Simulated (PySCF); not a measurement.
## A series of derivatives of borazine

Parent skeleton `[BH:1]1[NH:2][BH:3][NH:4][BH:5][NH:6]1`; one hydrogen on atom 1 is replaced by X. Hydrogens on one atom are averaged.

[PySCF 2.14.0 with density-fitted response routines: geometry: PBE0-D3(BJ)/def2-SVP; PBE0/pcSseg-1 with gauge-including orbitals; one conformer; relativity neglected; gas phase; one averaged value for each set of equivalent atoms]

Chemical shifts δ = σref − σ; ¹¹B (σ = 100.73 ppm) against BF3·OEt2; ¹⁵N (σ = 265.67 ppm) vs NH3; ¹H (σ = 31.27 ppm) against TMS, all at this level.

Parent (X = H): B1 27.5, N2/N6 145.8, B3/B5 27.5, N4 145.8, H(B3)/H(B5) 4.77 ppm. Effects are Δδ = δ(X) − δ(H), positive for deshielding.

Question: Give Δδ (ppm) for X = N=CH2, CH2OCH3, NMe2.

Answer: 
```
      X         SMILES    B1  N2/N6  B3/B5    N4  H(B3)/H(B5)
  N=CH2    C=NB1NBNBN1  -1.4  -20.9   +0.3  -5.6        -0.04
CH2OCH3    COCB1NBNBN1  +4.7   -8.4   +0.1  -1.7        +0.00
   NMe2  CN(C)B1NBNBN1  -6.5  -25.9   +0.4  -9.5        -0.13
```

Question: Which position responds most, and to which substituents?

Answer: N2/N6: from -25.9 ppm with NMe2 to -8.4 ppm with CH2OCH3.

Experimental scales use liquid or dissolved standards, which lie at an offset from isolated NH3 (liquid NH3: subtract about 20 ppm). Unscaled 15N shifts of sp2 nitrogen come out 20 to 40 ppm too high even then.

Timing: 4 timed runs behind this (PBE0/pcSseg-1 NMR shielding; inputs of 12 to 20 atoms) took 9.4 to 50 s of wall time each, on one thread of various AMD EPYC, Arm Neoverse and Intel Xeon processors. The hosts were shared with other jobs, which can slow a run.
